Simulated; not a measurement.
Isolated molecules relaxed with PBE0-D4/def2-TZVP; ΔE leaves out vibrations. CCSD(T)/CBS adds triple-zeta CCSD(T) − MP2 to the extrapolated MP2 energy (def2 sets, frozen cores). Functionals use def2-TZVPP. B3LYP here is the variant with VWN-RPA as its local correlation; programs differ in this. def2 core potentials past Kr. For Mo outer-core shells are correlated without core-valence functions, which leaves a few kJ/mol of doubt a bond. One conformer a species, not always the lowest.

Reaction (substitution at a C–O bond): `C[O][Mo]([F])(=[S])([Cl])[Cl]` + `C=C([SiH3])S` → `C=C([SiH3])SC` + `[OH][Mo]([F])(=[S])([Cl])[Cl]`

```csv
level,ΔE (kJ/mol),difference from CCSD(T)/CBS
PBE-D4,-19.1,-0.9
B3LYP-D4,-14.6,3.6
B2PLYP,-12.0,6.2
r2SCAN,-18.0,0.2
B3LYP,-12.6,5.6
HF/def2-TZVPP,-12.5,5.7
SCS-MP2/def2-TZVPP,-12.6,5.6
HF/def2-QZVPP,-12.9,5.3
HF/CBS(def2),-13.0,5.2
MP2/CBS(def2),-19.6,-1.4
CCSD(T)/CBS,-18.2,0
```

Largest T1 diagnostic among the species: 0.024, so the coupled-cluster value is less sure than usual.

CCSD(T)/CBS has its own doubt, a few kJ/mol and more with outer-core shells, so smaller differences from it don't rank the levels.

Wall-clock times of runs on species here: PBE0-D4/def2-TZVP vibrational analysis (3 runs), 94 s to 3.2 min each. They ran on 2 to 8 threads of various AMD EPYC and Arm Neoverse processors, plus one NVIDIA H100 GPU for one of the runs. Shared hosts and GPUs; development build.
